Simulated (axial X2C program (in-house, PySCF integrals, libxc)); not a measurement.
# Curves of NoH⁺ from open-shell CI on f13 s1

Calculated with an in-house all-electron X2C program for linear molecules (integrals from PySCF): two-component X2C with atomic mean-field Coulomb and Gaunt terms, basis No dyall-v3z, H dyall-v3z (cores contracted in-house). Orbitals come from Hartree–Fock averaged over the configuration No f13 s1; CI then distributes these electrons over the f, s shells of No.

Scan along the bond; masses No 259.101 u, H 1.008 u. Energies in cm⁻¹ from the lowest point; levels are followed by energy order within each Ω. Lowest level at 1.906 Å: 100% f13 s1.

```
R (Å)  (1)Ω=0  (1)Ω=1  (2)Ω=0  (1)Ω=2  (2)Ω=1  (1)Ω=3  (2)Ω=2
1.773     689     870    1306    1940    2528    2715    3029
1.839     116     291     814    1250    1834    2032    2346
1.906       0     168     755    1033    1611    1809    2123
1.982     319     480    1116    1253    1824    2013    2328
2.058    1013    1165    1834    1862    2423    2598    2913
2.144    2137    2280    2970    2901    3452    3603    3918
2.249    3853    3985    4684    4526    5061    5180    5492
```

(1) Fit the curves (1)Ω=0, (1)Ω=1, (2)Ω=0, (1)Ω=2, (2)Ω=1, (1)Ω=3, (2)Ω=2 near their minima.

The 7 lowest curves are shown; the next is (1)Ω=4, from 2638 cm⁻¹.

Dynamic correlation is missing, so gaps between terms are too wide and other configurations may lie lower; the lowest level listed is that of this model, not necessarily the ground state. At most 4 roots were kept for each Ω > 0 (twice that for Ω = 0) within 2.2 eV of the lowest, so higher up levels can be missing between those listed; levels with Ω > 0 are doubly degenerate and listed once, Ω = 0 levels singly.

Results:

(1) From the open-shell CI curves, Te from the lowest:

```
 level  Te (cm⁻¹)  Re (Å)  ωe (cm⁻¹)
(1)Ω=0          0   1.891     1716.6
(1)Ω=1        170   1.892     1712.7
(2)Ω=0        740   1.882     1697.1
(1)Ω=2       1042   1.907     1700.6
(2)Ω=1       1620   1.908     1695.3
(1)Ω=3       1818   1.909     1677.6
(2)Ω=2       2132   1.909     1677.9
```

Without dynamic correlation distances can be off by several hundredths of an Å (long for ionic bonds, short for multiple bonds) and the wavenumbers are rough.

Timing: 9 timed runs behind this (inputs of 2 atoms) took 1.8 to 43 s of wall time each (median 2.7 s), on one thread of Arm Neoverse N1. The hosts were shared with other jobs, which can slow a run.
